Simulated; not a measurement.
Isoelectronic series with 42 electrons, all held in the configuration [Kr] 4d6, which need not be the ground one along the series. Calculated with a radial shooting solver on a logarithmic mesh with Libxc functionals: scalar-relativistic Kohn-Sham, SCAN, spin-polarised, spherical densities, finite nucleus; open shells are filled with parallel spins first (spin-orbit coupling, left out, can overturn this in heavy ions); meta-GGA in the generalised Kohn-Sham scheme; Fermi nuclear charge, rms radius of each element as measured or else 0.836 A^(1/3) + 0.57 fm. Total energies (hartree) and mean radii <r> (bohr):

| ion | E (hartree) | 4d down | 4d up | 4p down |
|---|---|---|---|---|
| Rf62+ | -35349.8918 | 0.2616 | 0.2614 | 0.2624 |
| Db63+ | -36202.8141 | 0.2581 | 0.2579 | 0.2589 |
| Sg64+ | -37070.9929 | 0.2547 | 0.2546 | 0.2554 |
| Bh65+ | -37954.7882 | 0.2514 | 0.2513 | 0.2520 |
| Hs66+ | -38854.8480 | 0.2482 | 0.2481 | 0.2487 |
| Mt67+ | -39770.0400 | 0.2451 | 0.2449 | 0.2455 |
| Ds68+ | -40702.3378 | 0.2420 | 0.2418 | 0.2423 |
| Rg69+ | -41652.6290 | 0.2390 | 0.2389 | 0.2392 |
| Cn70+ | -42620.0925 | 0.2361 | 0.2359 | 0.2362 |
| Fl72+ | -44610.1357 | 0.2304 | 0.2303 | 0.2303 |
| Mc73+ | -45634.3012 | 0.2277 | 0.2276 | 0.2274 |
| Lv74+ | -46677.5161 | 0.2250 | 0.2249 | 0.2246 |
| Ts75+ | -47741.6663 | 0.2224 | 0.2223 | 0.2219 |
| Og76+ | -48826.8892 | 0.2198 | 0.2197 | 0.2192 |

Timing: 14 timed runs behind this took 0.19 to 2.7 s of wall time each (median 0.19 s), on one thread of Arm Neoverse V2. The hosts were shared with other jobs, which can slow a run.
